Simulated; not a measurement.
The gradient vanishes at this geometry of Ga2H2O2 (point group D2h).

```xyz
6

O      0.0213     0.0377    -1.3193
Ga     1.2678    -0.0110     0.0202
O     -0.0213    -0.0378     1.3193
Ga    -1.2678     0.0109    -0.0201
H      2.7967    -0.0241     0.0445
H     -2.7967     0.0241    -0.0445
```
Charge 0, spin multiplicity 1.

Minimum or saddle, according to frozen-core MP2/def2-TZVP, restricted?

Minimum. Vibrational wavenumbers (cm⁻¹): 192, 318, 416, 503, 504, 562, 635, 661, 665, 706, 2129, 2136. Another start of this set ends 7.20 kcal/mol lower at this level ([OH][GaH][O][Ga]; Cs).
